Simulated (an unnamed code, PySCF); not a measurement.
Gas-phase reaction (SMILES): B=N (BNH2) [iminoborane] -> B=[N] + H atom; the H-N bond at the site shown breaks (other sites are not compared here).

Structures are relaxed separately at B3LYP-D3(BJ)/def2-TZVP in the unnamed code. Cores are frozen in the correlated levels unless marked. UHF or UKS for open shells. No spin-orbit coupling. No relativistic terms. CBS marks a two-point X^-3 extrapolation of the correlation energy; Hartree-Fock from the larger set. Thermal terms are rigid-rotor harmonic-oscillator values from B3LYP-D3(BJ) frequencies (PySCF) at 298.15 K and 1 atm. 1 Eh = 627.5095 kcal/mol. Atoms have translation alone.

```tsv
species	E, CCSD(T)/CBS(aug-cc-pVTZ,aug-cc-pVQZ) (unnamed code) (Eh)	E, PBE0-D4/def2-TZVPD (unnamed code + dftd4) (Eh)	H - E (Eh)
B=N (BNH2)	-80.69377	-80.72918	0.02914
B=[N]	-79.97483	-80.01543	0.01686
H atom	-0.49995	-0.50104	0.00236
```

Problem. Work out ΔE and ΔH at 298.15 K at the first level, then ΔH at the second.

Solution. 
1. ΔE = [(-79.97483) + (-0.49995)] - [(-80.69377)] = 0.21899 Eh = 137.4 kcal/mol at CCSD(T)/CBS(aug-cc-pVTZ,aug-cc-pVQZ).
2. The terms H - E add up to -0.00992 Eh, so ΔH = (0.21899 + (-0.00992))×627.5095 = 131.2 kcal/mol.
3. At PBE0-D4/def2-TZVPD the same steps give ΔE = 133.5 and ΔH = 127.3 kcal/mol, a shift of -3.9 from the first level.
4. These values are not checked against measurement here, since the tables used lack a sound gas-phase enthalpy of formation for at least one species.
